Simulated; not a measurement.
Reactions of CH8BNSi (`CBN[SiH3]`).

Calculated with an electronic-structure code (gas phase, PBE0-D4/def2-TZVP geometries, no zero-point term in ΔE). CCSD(T)/CBS is the MP2 limit (def2-TZVPP, def2-QZVPP) plus CCSD(T) − MP2 in def2-TZVPP, frozen cores. This one scheme is used for every species. Double bonds are as drawn, so ΔE can hold a change between cis and trans. DFT in def2-TZVPP. def2 core potentials past Kr. For Br, Ga, In, Sb, Se outer-core shells are correlated without core-valence functions, which leaves a few kJ/mol of doubt a bond. Scalar relativity is left out up to krypton. Each species was taken in one conformer, which may not be the lowest. Close contacts that the SMILES don't draw, and that count in the energies: H···Al 1.95 Å in `CB[NH][AlH2]`.

```json
{"reaction": "`CBN[SiH3]` + `C=C(N)Br` → `C=C(Br)N[SiH3]` + `CBN`", "CCSD(T)/CBS(def2) (eV)": "?"}
{"reaction": "`CBN[SiH3]` + `C/C(F)=C\\O` → `CB/C(F)=C\\O` + `CN[SiH3]`", "CCSD(T)/CBS(def2) (eV)": "1.62"}
{"reaction": "`CBN[SiH3]` + `C[CH](C)[InH2]` → `CBN[SiH2]C` + `C[CH2][InH2]`", "CCSD(T)/CBS(def2) (eV)": "-0.54"}
{"reaction": "`CBN[SiH3]` + `C=C[Si](N)(O)F` → `C=C[Si](N)(F)O[SiH3]` + `CBN`", "CCSD(T)/CBS(def2) (eV)": "-0.68"}
{"reaction": "`CBN[SiH3]` + `[F][SbH][AlH2]` → `[F][SbH][SiH3]` + `CB[NH][AlH2]`", "CCSD(T)/CBS(def2) (eV)": "-0.21"}
{"reaction": "`CBN[SiH3]` + `BN` → `BN[SiH3]` + `CBN`", "CCSD(T)/CBS(def2) (eV)": "0.00"}
{"reaction": "`CBN[SiH3]` + ethanol → `CBCCO` + `N[SiH3]`", "CCSD(T)/CBS(def2) (eV)": "1.39"}
{"reaction": "`CBN[SiH3]` + `BC#C` → `C#CBBC` + `N[SiH3]`", "CCSD(T)/CBS(def2) (eV)": "1.48"}
{"reaction": "`CBN[SiH3]` + `C=C(F)O[SiH2]C` → `C=C(F)O[SiH3]` + `CBN[SiH2]C`", "CCSD(T)/CBS(def2) (eV)": "?"}
{"reaction": "`CBN[SiH3]` + `[GaH2][SeH]` → `[SiH3]NB[SeH]` + `[CH3][GaH2]`", "CCSD(T)/CBS(def2) (eV)": "?"}
```

**Question.** Fill in the missing values. (Best estimate.)

**Answer.** Computed: `CBN[SiH3]` + `C=C(N)Br` → `C=C(Br)N[SiH3]` + `CBN`: -0.14 eV; `CBN[SiH3]` + `C=C(F)O[SiH2]C` → `C=C(F)O[SiH3]` + `CBN[SiH2]C`: +0.04 eV; `CBN[SiH3]` + `[GaH2][SeH]` → `[SiH3]NB[SeH]` + `[CH3][GaH2]`: +0.65 eV.

Largest T1 diagnostic: 0.014, for `[F][SbH][SiH3]`.

Wall times of runs on species here (5 to 15 atoms): PBE0-D4/def2-TZVPP single point (27 runs), 0.6 to 7.5 s each on 2 to 4 threads, plus one NVIDIA H100 GPU for 2 of the runs; PBE0-D4/def2-TZVP relaxation (27 runs), 3.3 s to 2.5 min each on 2 to 4 threads, plus one NVIDIA H100 GPU for 2 of the runs; CCSD(T)/def2-QZVPP single point (2 runs), 18 to 49 s each on 2 to 4 threads; PBE0-D4/def2-TZVP vibrational analysis (19 runs), 9 s to 10 min each on 2 to 4 threads. They ran on various AMD EPYC, Arm Neoverse and Intel Xeon processors (where recorded). Some hosts and some GPUs were shared, so the times are rough. The program was a development build.
